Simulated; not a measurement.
Basis sets compared for cis-Ni(CN)2(CO)2 (NiC4N2O2). The state is a singlet with charge 0. Geometry PBE0-D4/def2-SVP. The program on 4 threads of Arm Neoverse N1 on a shared host; times are rough, and most runs start from earlier orbitals.

Cartesian coordinates in Å:
```
Ni -0.1144 0.0138 0.0212
C 1.2635 -1.0138 0.6782
N 2.0731 -1.7006 1.1519
C 1.1385 0.7257 -1.1231
N 1.8628 1.2286 -1.8808
C -1.3054 1.1348 -0.7939
O -1.9941 1.8451 -1.3313
C -1.1633 -0.8387 1.2511
O -1.7608 -1.3949 2.0266
```

Binding counts from free atoms (Ni triplet, C triplet, N quartet, O triplet) in the same basis, without a counterpoise term.

```json
{"level": "PBE-D4/def2-SVP", "functions": "143", "energy (Eh)": "-1919.5207", "HOMO (eV)": "-7.49", "LUMO (eV)": "-4.48", "binding per atom (eV)": "5.94", "wall time": "2.5 s"}
{"level": "PBE0-D4/def2-SVP", "functions": "143", "energy (Eh)": "-1919.4604", "HOMO (eV)": "-8.97", "LUMO (eV)": "-3.73", "binding per atom (eV)": "5.45", "wall time": "3.9 s"}
```

Question: Estimate the rows for PBE-D4/def2-TZVP (with forces), PBE0-D4/def2-TZVP (with forces).

Answer: 
```csv
level,functions,energy (Eh),HOMO (eV),LUMO (eV),binding per atom (eV),wall time
PBE-D4/def2-TZVP (with forces),293,-1920.2209,-7.78,-4.67,5.79,8 s
PBE0-D4/def2-TZVP (with forces),293,-1920.1545,-9.11,-3.87,5.35,18 s
```
